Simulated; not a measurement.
Dispersion coefficients C6 (hartree bohr^6) between ground-configuration atoms and ions, from the Casimir-Polder integral (3/pi) of alpha_A(iw) alpha_B(iw). Method: non-relativistic Kohn-Sham, LB94 model potential, spin-polarised, spherical densities, point nucleus; open shells are filled with parallel spins first (spin-orbit coupling, left out, can overturn this in heavy ions); computed with a radial shooting solver on a logarithmic mesh with Libxc functionals. Response by self-consistent Sternheimer equations with the Hartree and adiabatic LDA kernel. For heavy and open-shell atoms this level of theory can miss by tens of per cent.

| C6 | F3+ | H | Ti | Ga | Sr | Cl | Sr2+ | Cd+ | Zn |
|---|---|---|---|---|---|---|---|---|---|
| F3+ | 0.8411 |  |  |  |  |  |  |  |  |
| H | 2.177 | 7.973 |  |  |  |  |  |  |  |
| Ti | 18.48 | 76.93 | 856.6 |  |  |  |  |  |  |
| Ga | 12.90 | 49.79 | 518.4 | 323.8 |  |  |  |  |  |
| Sr | 26.82 | 115.9 | 1353 | 800.9 | 2173 |  |  |  |  |
| Cl | 8.164 | 26.95 | 246.0 | 163.8 | 365.0 | 94.26 |  |  |  |
| Sr2+ | 4.977 | 13.72 | 116.4 | 80.82 | 169.0 | 50.80 | 30.10 |  |  |
| Cd+ | 8.946 | 29.63 | 287.3 | 186.2 | 434.6 | 102.3 | 54.85 | 114.3 |  |
| Zn | 10.47 | 38.90 | 394.2 | 249.6 | 603.3 | 129.6 | 65.31 | 146.1 | 193.6 |

Static polarisabilities (bohr^3): F3+ ([He] 2s2 2p2) 0.9498, H (1s1) 5.200, Ti ([Ar] 3d2 4s2) 82.87, Ga ([Ar] 3d10 4s2 4p1) 42.90, Sr ([Kr] 5s2) 151.9, Cl ([Ne] 3s2 3p5) 14.92, Sr2+ ([Kr]) 6.024, Cd+ ([Kr] 4d10 5s1) 20.40, Zn ([Ar] 3d10 4s2) 29.96. The combination rule 2 Ca Cb / ((alpha_b/alpha_a) Ca + (alpha_a/alpha_b) Cb) gives 159.1 for Cl-Ga, against 163.8 from the integral.

Time and hardware: 9 timed runs behind this needed 0.1 to 4.3 s of wall time each (median 0.97 s), on one thread (processor not recorded).
